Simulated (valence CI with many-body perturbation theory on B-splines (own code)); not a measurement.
# Level structure of Db22+

Computed by configuration interaction combined with many-body perturbation theory (CI+MBPT): five valence electrons over a frozen Dirac-Fock core [Xe] 4f14 5d10, radial functions for each j: 7 s, 7 p, 7 d, 7 f, 4 g, 2 h, with the one-electron correlation potential Σ1 (screened to all orders), the two-electron term Σ2, the three-electron term Σ3, Breit, model QED; selected single and double excitations, second order for the rest, scaled by the run's own slope (own B-spline code, finite nucleus).

No measured spectrum was set against this ion. As an estimate, terms of the open shell hold to a few per cent of their energy, and close levels can change places; configurations with another count of f electrons can be misplaced by thousands of cm⁻¹. Among the levels kept, up to 1200 cm⁻¹ of a level comes from second order outside the variational space, and about a tenth of that is noise between levels of different J, which matters for small intervals. The start configuration was taken from a lighter ion of the sequence.

Levels 1 to 45 of 209, with energies above the lowest level, (5f5/2^3 6s^2) J=9/2. "Leading %" is the weight of the configuration and term that name the level; weights of strongly mixed levels are sums over their largest components and can fall short. In the jj column 3d3/2^4 stands for four electrons in 3d with j = 3/2. Lifetimes count E1, E2, E3, M1 and M2 decay at the calculated energies, and are blank where another channel may lead or the interval is too uncertain; long ones can be off by a factor of two.

| No. | Configuration | Term | J | E (eV) | Leading % | g | Lifetime | Leading jj |
| --- | --- | --- | --- | --- | --- | --- | --- | --- |
| 1 | 5f3 6s2 | 4I° | 9/2 | 0.000 | 66 | 0.796 |  | 5f5/2^3 6s^2 (93 %) |
| 2 | 5f3 6s2 | 4F° | 3/2 | 2.603 | 39 | 0.772 |  | 5f5/2^3 6s^2 (93 %) |
| 3 | 5f3 6s2 | 4I° | 11/2 | 4.146 | 89 | 0.976 | 825 μs | 5f5/2^2 5f7/2 6s^2 (97 %) |
| 4 | 5f3 6s2 | 4G° | 5/2 | 4.308 | 49 | 0.779 | 193 ms | 5f5/2^3 6s^2 (88 %) |
| 5 | 5f3 6s2 | 2G° | 9/2 | 5.757 | 35 | 1.007 | 1.16 ms | 5f5/2^2 5f7/2 6s^2 (93 %) |
| 6 | 5f3 6s2 | 4I° | 13/2 | 6.406 | 54 | 1.036 | 6.76 ms | 5f5/2^2 5f7/2 6s^2 (80 %) |
| 7 | 5f3 6s2 | 4S° | 3/2 | 6.563 | 42 | 1.344 | 1.86 ms | 5f5/2^2 5f7/2 6s^2 (96 %) |
| 8 | 5f3 6s2 | 4F° | 5/2 | 6.563 | 65 | 0.975 | 1.63 ms | 5f5/2^2 5f7/2 6s^2 (96 %) |
| 9 | 5f3 6s2 | 2G° | 7/2 | 6.838 | 50 | 1.006 | 5.04 ms | 5f5/2^2 5f7/2 6s^2 (97 %) |
| 10 | 5f3 6s2 | 4G° | 7/2 | 7.822 | 61 | 1.067 | 1.44 ms | 5f5/2^2 5f7/2 6s^2 (92 %) |
| 11 | 5f3 6s2 | 2K° | 15/2 | 7.854 | 43 | 1.062 | 48.0 ms | 5f5/2^2 5f7/2 6s^2 (82 %) |
| 12 | 5f3 6s2 | 4D° | 3/2 | 8.819 | 43 | 1.061 | 2.89 ms | 5f5/2^2 5f7/2 6s^2 (88 %) |
| 13 | 5f3 6s2 | 4D° | 1/2 | 8.820 | 58 | 0.271 | 1.43 ms | 5f5/2^2 5f7/2 6s^2 (97 %) |
| 14 | 5f3 6s2 | 4D° | 5/2 | 8.843 | 40 | 1.131 | 1.28 ms | 5f5/2^2 5f7/2 6s^2 (92 %) |
| 15 | 5f3 6s2 | 2H° | 11/2 | 8.893 | 41 | 1.061 | 7.16 ms | 5f5/2^2 5f7/2 6s^2 (89 %) |
| 16 | 5f3 6s2 | 4F° | 9/2 | 9.463 | 28 | 1.127 | 5.16 ms | 5f5/2^2 5f7/2 6s^2 (66 %) |
| 17 | 5f3 6s2 | 2K° | 13/2 | 9.810 | 49 | 1.017 | 492 μs | 5f5/2 5f7/2^2 6s^2 (82 %) |
| 18 | 5f3 6s2 | 2H° | 9/2 | 11.052 | 38 | 1.074 | 548 μs | 5f5/2 5f7/2^2 6s^2 (91 %) |
| 19 | 5f3 6s2 | 4I° | 15/2 | 11.341 | 50 | 1.071 | 1.04 ms | 5f5/2 5f7/2^2 6s^2 (67 %) |
| 20 | 5f3 6s2 | 2G° | 7/2 | 11.346 | 44 | 1.059 | 636 μs | 5f5/2 5f7/2^2 6s^2 (95 %) |
| 21 | 5f3 6s2 | 2H° | 11/2 | 11.623 | 69 | 1.075 | 936 μs | 5f5/2 5f7/2^2 6s^2 (85 %) |
| 22 | 5f3 6s2 | 4S° | 3/2 | 11.773 | 32 | 1.251 | 596 μs | 5f5/2 5f7/2^2 6s^2 (92 %) |
| 23 | 5f3 6s2 | 2D° | 5/2 | 12.635 | 71 | 1.182 | 868 μs | 5f5/2 5f7/2^2 6s^2 (95 %) |
| 24 | 5f3 6s2 | 2H° | 9/2 | 12.940 | 51 | 1.054 | 744 μs | 5f5/2 5f7/2^2 6s^2 (81 %) |
| 25 | 5f3 6s2 | 4D° | 7/2 | 12.941 | 75 | 1.335 | 1.78 ms | 5f5/2 5f7/2^2 6s^2 (49 %) |
| 26 | 5f3 6s2 | 2P° | 1/2 | 13.253 | 58 | 0.388 | 1.01 ms | 5f5/2 5f7/2^2 6s^2 (97 %) |
| 27 | 5f3 6s2 | 4G° | 11/2 | 13.300 | 43 | 1.114 | 1.13 ms | 5f5/2 5f7/2^2 6s^2 (91 %) |
| 28 | 5f4 6s | 6I | 7/2 | 13.357 | 64 | 0.544 | 81.6 μs | 5f5/2^4 6s (77 %) |
| 29 | 5f3 6s2 | 2I° | 13/2 | 13.775 | 87 | 1.058 | 1.52 ms | 5f5/2 5f7/2^2 6s^2 (97 %) |
| 30 | 5f3 6s2 | 2D° | 3/2 | 14.046 | 46 | 1.012 | 477 μs | 5f5/2 5f7/2^2 6s^2 (93 %) |
| 31 | 5f3 6s2 | 2L° | 17/2 | 14.190 | 99 | 1.057 | 1.70 ms | 5f5/2 5f7/2^2 6s^2 (99 %) |
| 32 | 5f3 6s2 | 2F° | 5/2 | 14.691 | 50 | 1.002 | 355 μs | 5f5/2 5f7/2^2 6s^2 (95 %) |
| 33 | 5f4 6s | 6I | 9/2 | 14.716 | 50 | 0.898 | 9.80 μs | 5f5/2^4 6s (66 %) |
| 34 | 5f3 6s2 | 2K° | 15/2 | 15.860 | 56 | 1.069 | 439 μs | 5f7/2^3 6s^2 (82 %) |
| 35 | 5f3 6s2 | 2G° | 9/2 | 15.885 | 68 | 1.125 | 615 μs | 5f7/2^3 6s^2 (54 %) |
| 36 | 5f4 6s | 4F | 3/2 | 16.108 | 37 | 0.585 | 1.01 μs | 5f5/2^4 6s (87 %) |
| 37 | 5f3 6s2 | 2G° | 7/2 | 16.388 | 49 | 1.034 | 1.03 ms | 5f5/2 5f7/2^2 6s^2 (51 %) |
| 38 | 5f4 6s | 4F | 5/2 | 16.566 | 22 | 1.189 | 791 ns | 5f5/2^4 6s (83 %) |
| 39 | 5f3 6s2 | 2F° | 7/2 | 17.048 | 60 | 1.087 | 858 μs | 5f5/2 5f7/2^2 6s^2 (82 %) |
| 40 | 5f4 6s | 6I | 11/2 | 17.271 | 74 | 1.038 | 65.0 μs | 5f5/2^3 5f7/2 6s (79 %) |
| 41 | 5f3 6s2 | 2G° | 9/2 | 17.453 | 64 | 1.076 | 606 μs | 5f5/2 5f7/2^2 6s^2 (52 %) |
| 42 | 5f3 6s2 | 2D° | 3/2 | 17.812 | 47 | 1.083 | 375 μs | 5f7/2^3 6s^2 (95 %) |
| 43 | 5f3 6s2 | 2H° | 11/2 | 17.825 | 54 | 1.106 | 406 μs | 5f7/2^3 6s^2 (89 %) |
| 44 | 5f4 6s | 6I | 9/2 | 18.028 | 35 | 0.968 | 1.72 μs | 5f5/2^3 5f7/2 6s (58 %) |
| 45 | 5f4 6s | 6F | 1/2 | 18.322 | 73 | -0.456 | 4.53 μs | 5f5/2^3 5f7/2 6s (92 %) |

Where two levels of one J and parity lie close, their mixing, g and order are uncertain.

The ionisation energy to 5f2 6s2 3H_4 of the next ion comes out as 513.39 eV. All 209 levels together are meant to be complete up to 33.498 eV.

Timing: the calculation behind this took 32 min (wall time) on one thread of Intel Xeon at 2.3 GHz. The host was shared, so the time is rough.
